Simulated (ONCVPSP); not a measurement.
## PBE ONCV dataset for Hf (Z = 72), scalar-relativistic all-electron reference.

ONCVPSP 4.0.1 was run on this input:

```
# ATOM AND REFERENCE CONFIGURATION
# atsym  z   nc   nv     iexc    psfile
  Hf 72.00   10    4        4      upf
#
#   n    l    f
    1    0    2.00
    2    0    2.00
    2    1    6.00
    3    0    2.00
    3    1    6.00
    3    2   10.00
    4    0    2.00
    4    1    6.00
    4    2   10.00
    4    3   14.00
    5    0    2.00
    5    1    6.00
    5    2    3.00
    6    0    1.00
#
# PSEUDOPOTENTIAL AND OPTIMIZATION
# lmax
    2
#
#   l,   rc,      ep,       ncon, nbas, qcut
    0    1.45    0.00    3    6    9.30
    1    2.05    0.00    4    7    6.70
    2    3.35    0.00    4    9    4.50
#
# LOCAL POTENTIAL
# lloc, lpopt,  rc(5),   dvloc0
    4    5    1.00    0.00
#
# VANDERBILT-KLEINMAN-BYLANDER PROJECTORs
# l, nproj, debl
    0    3    0.60
    1    2    0.50
    2    1    1.20
#
# MODEL CORE CHARGE
# icmod, fcfact, rcfact
    3    3.75    1.10
#
# LOG DERIVATIVE ANALYSIS
# epsh1, epsh2, depsh
   -4.00    5.00    0.02
#
# OUTPUT GRID
# rlmax, drl
    6.00    0.01
#
# TEST CONFIGURATIONS
# ncnf
    4
# nvcnf
#   n    l    f
    4
    5    0    2.00
    5    1    6.00
    5    2    2.00
    6    0    2.00
#
    4
    5    0    2.00
    5    1    6.00
    5    2    2.00
    6    0    1.00
#
    4
    5    0    2.00
    5    1    6.00
    5    2    2.00
    6    0    0.00
#
    4
    5    0    2.00
    5    1    6.00
    5    2    2.00
    6    0    1.50
#
```

Command:

```bash
oncvpsp.x < Hf.dat > Hf.out
```

Output (shortened: citation, most of the input echo, consistency checks and plot data are left out):

```
ONCVPSP  (Optimized Norm-Conservinng Vanderbilt PSeudopotential)
scalar-relativistic version 4.0.1

#   n    l    f        energy (Ha)
    1    0    2.00    -2.3992586E+03
    2    0    2.00    -4.1027288E+02
    2    1    6.00    -3.6020801E+02
    3    0    2.00    -9.3444288E+01
    3    1    6.00    -7.8490099E+01
    3    2   10.00    -6.0802113E+01
    4    0    2.00    -1.8786365E+01
    4    1    6.00    -1.3881209E+01
    4    2   10.00    -7.5449635E+00
    4    3   14.00    -5.6840839E-01
    5    0    2.00    -2.4118055E+00
    5    1    6.00    -1.2604256E+00
    5    2    3.00    -7.3020454E-02
    6    0    1.00    -1.7408895E-01

Reference configufation results
  iterations    32
  all-electron total energy (Ha)   -1.50781216D+04

Begin loop to  construct optimized pseudo wave functions
and semi-local pseudopoentials for all angular momenta

   Wellstate for l =  0  n =  7
     eigenvalue =   0.4259
     asymptotic potential =   0.9259
     half-point radius =  6.1519

Calculating optimized projector #   1

 for l=   0

    Fraction of norm inside rc  0.812988
    Optimizing pswf for qcut=   9.31 a_B^-1,  ecut=  43.35 Ha
    Residual kinetic energy error=  9.78D-07 Ha
 ERROR pspot:  first pseudo wave function has node,          program will stop
 ERROR pspot: try changing psp parameters for this l
```

The run stopped because the optimised pseudo-wave of the first projector has a node, so the radial equation cannot be inverted for a potential.

The run took about 0.29 s on one core of a shared server CPU.
